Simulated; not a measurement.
Initial-state core-level shifts of the protactinium ion Pa3+ when its valence configuration changes from [Rn] 5f2. All-electron calculation, Dirac Kohn-Sham, PBE, spin-unpolarised, spherical densities, finite nucleus; open shells fill j = l - 1/2 first; Fermi nuclear charge, rms radius 5.6995 fm. Program: a radial shooting solver on a logarithmic mesh with Libxc functionals. Shifts are changes of the shell-averaged eigenvalues in eV (positive: less bound); the change of the density at the nucleus, which sets a Mossbauer isomer shift, is in e/bohr^3, on a base of 5.723e+06.

5f1.5 7s0.5: 2p -3.389; 3p -3.569; 5p -3.412; 6s -2.440; density at nucleus +180.0
5f0.5 6d1 7s0.5: 2p -8.487; 3p -9.108; 5p -8.586; 6s -5.533; density at nucleus +284.8
5f1 6d1: 2p -4.813; 3p -5.221; 5p -4.930; 6s -3.013; density at nucleus +90.3
5f1 7p1: 2p -7.825; 3p -8.209; 5p -7.841; 6s -5.759; density at nucleus +142.2
5f0.5 7s1.5: 2p -10.758; 3p -11.347; 5p -10.741; 6s -7.512; density at nucleus +593.3
5f1 7s1: 2p -6.981; 3p -7.357; 5p -7.000; 6s -4.950; density at nucleus +378.0
5f1.5 7p0.5: 2p -3.812; 3p -3.995; 5p -3.834; 6s -2.849; density at nucleus +67.4
7s2: 2p -14.701; 3p -15.520; 5p -14.615; 6s -10.111; density at nucleus +826.3

Timing: 9 timed runs behind this took 0.26 to 0.29 s of wall time each (median 0.28 s), on one thread (processor not recorded).
